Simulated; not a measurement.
No67+, 35 electrons, occupied as [Ar] 3d10 4s2 4p5 (the NIST ground configuration). Calculated with a radial shooting solver on a logarithmic mesh with Libxc functionals: scalar-relativistic Kohn-Sham, PBE, spin-unpolarised, spherical densities, point nucleus.

Unscreened Slater integrals over Kohn-Sham orbitals (eV).

F0(4p,4p): 92.827
F2(4p,4p): 47.851
F0(4p,4s): 95.510
G1(4p,4s): 62.978
F0(4p,3d): 117.07
F2(4p,3d): 34.899
G1(4p,3d): 11.244
G3(4p,3d): 11.510
F0(4p,3p): 115.26
F2(4p,3p): 37.010
G0(4p,3p): 10.250
G2(4p,3p): 12.215
F0(4s,4s): 98.615
F0(4s,3d): 122.39
G2(4s,3d): 12.631
F0(4s,3p): 120.38
G1(4s,3p): 12.895
F0(3d,3d): 207.65
F2(3d,3d): 106.62
F4(3d,3d): 68.801
F0(3d,3p): 195.06
F2(3d,3p): 93.756
G1(3d,3p): 102.18
G3(3d,3p): 67.767
F0(3p,3p): 188.07
F2(3p,3p): 93.400

Derived for the open shells (J is the average intra-shell exchange parameter used in DFT+U). 4p: J = F2/5 = 9.570 eV.

The calculation behind this needed 0.1 s on one thread (processor not recorded).
